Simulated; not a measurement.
Isolated molecules relaxed with PBE0-D4/def2-TZVP; ΔE leaves out vibrations. CBS: MP2 limit from def2 TZ/QZ plus the TZ coupled-cluster correction, frozen cores. Functionals use def2-TZVPP. B3LYP here is the variant with VWN-RPA as its local correlation; programs differ in this. def2 core potentials past Kr. For Te outer-core shells are correlated without core-valence functions, which leaves a few kJ/mol of doubt a bond. Each species was taken in one conformer, which may not be the lowest.

Reaction (cleavage of the Si–Si bond): `[SiH3][SiH]1O[SiH2][SiH2]1` + `[CH3][AlH][TeH]` → `[CH3][AlH][Te][SiH3]` + `O1[SiH2][SiH2][SiH2]1`

```json
{"level": "PBE-D4", "ΔE (kJ/mol)": "-48.8", "difference from CCSD(T)/CBS": "13.3"}
{"level": "r2SCAN-D4", "ΔE (kJ/mol)": "-55.7", "difference from CCSD(T)/CBS": "6.4"}
{"level": "PBE0-D4", "ΔE (kJ/mol)": "-54.0", "difference from CCSD(T)/CBS": "8.1"}
{"level": "B3LYP-D4", "ΔE (kJ/mol)": "-54.9", "difference from CCSD(T)/CBS": "7.2"}
{"level": "ωB97X-V", "ΔE (kJ/mol)": "-57.1", "difference from CCSD(T)/CBS": "5.0"}
{"level": "ωB97M-V", "ΔE (kJ/mol)": "-61.6", "difference from CCSD(T)/CBS": "0.5"}
{"level": "B2PLYP", "ΔE (kJ/mol)": "-59.0", "difference from CCSD(T)/CBS": "3.1"}
{"level": "PBE", "ΔE (kJ/mol)": "-47.8", "difference from CCSD(T)/CBS": "14.3"}
{"level": "r2SCAN", "ΔE (kJ/mol)": "-55.8", "difference from CCSD(T)/CBS": "6.3"}
{"level": "PBE0", "ΔE (kJ/mol)": "-53.3", "difference from CCSD(T)/CBS": "8.8"}
{"level": "B3LYP", "ΔE (kJ/mol)": "-53.1", "difference from CCSD(T)/CBS": "9.0"}
{"level": "HF/def2-TZVPP", "ΔE (kJ/mol)": "-65.2", "difference from CCSD(T)/CBS": "-3.1"}
{"level": "MP2/def2-TZVPP", "ΔE (kJ/mol)": "-70.3", "difference from CCSD(T)/CBS": "-8.2"}
{"level": "SCS-MP2/def2-TZVPP", "ΔE (kJ/mol)": "-67.3", "difference from CCSD(T)/CBS": "-5.2"}
{"level": "CCSD/def2-TZVPP", "ΔE (kJ/mol)": "-57.5", "difference from CCSD(T)/CBS": "4.6"}
{"level": "CCSD(T)/def2-TZVPP", "ΔE (kJ/mol)": "-57.3", "difference from CCSD(T)/CBS": "4.8"}
{"level": "HF/def2-QZVPP", "ΔE (kJ/mol)": "-65.6", "difference from CCSD(T)/CBS": "-3.5"}
{"level": "MP2/def2-QZVPP", "ΔE (kJ/mol)": "-73.2", "difference from CCSD(T)/CBS": "-11.1"}
{"level": "SCS-MP2/def2-QZVPP", "ΔE (kJ/mol)": "-69.8", "difference from CCSD(T)/CBS": "-7.7"}
{"level": "HF/CBS(def2)", "ΔE (kJ/mol)": "-65.7", "difference from CCSD(T)/CBS": "-3.6"}
{"level": "MP2/CBS(def2)", "ΔE (kJ/mol)": "-75.1", "difference from CCSD(T)/CBS": "-13.0"}
{"level": "CCSD/CBS(def2)", "ΔE (kJ/mol)": "-62.3", "difference from CCSD(T)/CBS": "-0.2"}
{"level": "CCSD(T)/CBS", "ΔE (kJ/mol)": "-62.1", "difference from CCSD(T)/CBS": "0"}
```

Largest T1 diagnostic among the species: 0.014.

From PBE to PBE0 (25 % exact exchange), in def2-TZVPP and without D4, ΔE moves by −5.5 kJ/mol.

CCSD(T)/CBS has its own doubt, a few kJ/mol and more with outer-core shells, so smaller differences from it don't rank the levels.

Wall times of runs on species here (8 to 13 atoms): PBE-D4/def2-TZVPP single point (4 runs), 2.7 to 4.3 s each; r2SCAN-D4/def2-TZVPP single point (4 runs), 5.5 to 8.5 s each; wB97X-V/def2-TZVPP single point (4 runs), 9 to 14 s each; wB97M-V/def2-TZVPP single point (4 runs), 13 to 20 s each; PBE0-D4/def2-TZVP relaxation (4 runs), 29 to 62 s each; CCSD(T)/def2-TZVPP single point (4 runs), 86 s to 16 min each. They ran on 2 to 4 threads of Arm Neoverse V1 or Arm Neoverse V2. The hosts were shared, and the program was a development build.
